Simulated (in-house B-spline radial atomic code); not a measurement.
**Rn V (Rn4+): [Kr] 4d9 4f14 5s2 5p6 5d10 6s2 6p2 8g1 (an excited or competing configuration)**

All numbers are computed (Dirac-Hartree-Fock, average of configuration; Fermi nucleus of rms radius 5.6915 fm) with a radial B-spline atomic code at the basis-set limit, not measured.

Screening seen three ways: the hydrogenic charge with the same mean radius, Z_r = [3n² - l(l+1)]/(2<r>), the one with the same energy, Z_e = n√(-2ε), and Slater's rules. Values are occupation-weighted means over j. An effective charge above Z reflects the relativistic contraction of the inner shells.

```
shell  electrons   ε (eV)  <r> (bohr)    Z_r    Z_e  Slater
   1s          2   -99170     0.01504  99.71  85.37   85.70
   2s          2   -18288     0.06249  96.01  73.33   81.85
   2p          6   -15732     0.05735  87.18  68.01   81.85
   3s          2  -4625.2      0.1623  83.19  55.31   74.75
   3p          6  -3880.2      0.1645  76.00  50.66   74.75
   3d         10  -3070.3      0.1508  69.64  45.07   64.85
   4s          2  -1203.1      0.3553  67.55  37.61   58.25
   4p          6  -950.48      0.3775  60.92  33.43   58.25
   4d          9  -647.01      0.3977  52.80  27.58   47.20
   4f         14  -323.86      0.4013  44.85  19.52   36.45
   5s          2  -296.57      0.7652  49.01  23.34   29.20
   5p          6  -217.74      0.8551  42.68  20.00   29.20
   5d         10  -119.25       1.025  33.65  14.80   15.85
   6s          2   -79.88       1.694  31.87  14.54   10.65
   6p          2  -61.189       1.975  26.83  12.72   10.65
   8g          1  -5.3891       16.86   5.10   5.03       -
```

The least bound orbital is 8g7/2 at -5.388 eV, and it is also the most diffuse (<r> = 16.86 bohr). The part-filled 4d shell lies below the filled 6s shell in orbital energy.

Spin-orbit splittings of the orbital energies (j = l + 1/2 above j = l - 1/2 when positive): 2p 2755 eV, 3p 630.8 eV, 3d 131 eV, 4p 161.6 eV, 4d 30.46 eV, 4f 7.349 eV, 5p 35.04 eV, 5d 5.088 eV, 6p 6.201 eV, 8g -0.001421 eV.

For the 1s electron the small component carries 10.9 % of the norm, the zero-frequency Breit interaction raises the level by 404.3 eV, self-energy by 267.8 eV, and vacuum polarisation lowers it by 60.72 eV.

The density falls to 0.001 bohr⁻³ at 3.485 bohr; Σ<r²> = 361.69 bohr² gives, by the non-relativistic formula and without the paramagnetism of open shells, a Langevin diamagnetic susceptibility of -286.5×10⁻⁶ cm³/mol.

Timing: the calculation behind this took 1.9 s of wall time on one thread (processor not recorded).
